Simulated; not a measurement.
Reactions of CH$_{9}$BSiSn, SMILES `[BH2][SnH]([CH3])[SiH3]`.

Gas-phase electronic energies from the program, PBE0-D4/def2-TZVP geometries. CCSD(T)/CBS adds triple-zeta CCSD(T) − MP2 to the extrapolated MP2 energy (def2 sets, frozen cores). Functionals use def2-TZVPP. def2 core potentials past Kr. For Br, In, Sc, Sn outer-core shells are correlated without core-valence functions, which leaves a few kJ/mol of doubt a bond. Scalar relativity is left out up to krypton. One conformer a species, not always the lowest.

```
                                                                                         reaction  CCSD(T)/CBS(def2) (kcal/mol)
`[BH2][SnH]([CH3])[SiH3]` + `C[O][Sc]([OH])[Cl]` → `C[O][Sc]([Cl])[O][SiH3]` + `[BH2][SnH2][CH3]`                         -18.5
`[BH2][SnH]([CH3])[SiH3]` + `[OH][In]([SH])[Br]` → `[SiH3][O][In]([SH])[Br]` + `[BH2][SnH2][CH3]`                             ?
                             `[BH2][SnH]([CH3])[SiH3]` + `CNCN` → `BN(C)CN` + `[CH3][SnH2][SiH3]`                         -39.5
       `[BH2][SnH]([CH3])[SiH3]` + `O[SiH]([SiH3])Cl` → `BO[SiH]([SiH3])Cl` + `[CH3][SnH2][SiH3]`                         -33.7
         `[BH2][SnH]([CH3])[SiH3]` + `N[SiH]([SiH3])S` → `BN[SiH]([SiH3])S` + `[CH3][SnH2][SiH3]`                             ?
                    `[BH2][SnH]([CH3])[SiH3]` + `CC[SiH2]C` → `B[SiH](C)CC` + `[CH3][SnH2][SiH3]`                           4.8
            `[BH2][SnH]([CH3])[SiH3]` + `C[CH2][Sn][F]` → `C[CH](C)[Sn][F]` + `[BH2][SnH2][SiH3]`                             ?
        `[BH2][SnH]([CH3])[SiH3]` + `[OH][SnH2][OH]` → `[OH][SnH2][O][SiH3]` + `[BH2][SnH2][CH3]`                         -16.6
                             `[BH2][SnH]([CH3])[SiH3]` + `CCO` → `CCO[SiH3]` + `[BH2][SnH2][CH3]`                         -12.7
             `[BH2][SnH]([CH3])[SiH3]` + `N[Si](O)(F)Cl` → `CN[Si](O)(F)Cl` + `[BH2][SnH2][SiH3]`                          16.2
```

Problem. Fill in the missing values. (Estimate.)

Solution. The program gave: `[BH2][SnH]([CH3])[SiH3]` + `[OH][In]([SH])[Br]` → `[SiH3][O][In]([SH])[Br]` + `[BH2][SnH2][CH3]`: -16.1 kcal/mol; `[BH2][SnH]([CH3])[SiH3]` + `N[SiH]([SiH3])S` → `BN[SiH]([SiH3])S` + `[CH3][SnH2][SiH3]`: -36.5 kcal/mol; `[BH2][SnH]([CH3])[SiH3]` + `C[CH2][Sn][F]` → `C[CH](C)[Sn][F]` + `[BH2][SnH2][SiH3]`: +6.6 kcal/mol.

Largest T1 diagnostic: 0.015, for `C[O][Sc]([OH])[Cl]`.

Wall-clock times of runs on species here (6 to 16 atoms): PBE0-D4/def2-TZVPP single point (24 runs), 1.1 to 13 s each on 2 to 4 threads, plus one NVIDIA H100 GPU for one of the runs; PBE0-D4/def2-TZVP relaxation (24 runs), 10 to 90 s each on 2 to 4 threads, plus one NVIDIA H100 GPU for 3 of the runs; PBE0-D4/def2-TZVP vibrational analysis (16 runs), 40 s to 3.4 min each on 2 to 4 threads, plus one NVIDIA H100 GPU for one of the runs; CCSD(T)/def2-TZVPP single point (24 runs), 3 s to 9.3 min each on 2 to 4 threads, plus one NVIDIA H100 GPU for 3 of the runs. They ran on various AMD EPYC, Arm Neoverse and Intel Xeon processors (where recorded). Some hosts and some GPUs were shared with other jobs. The program was a development build.
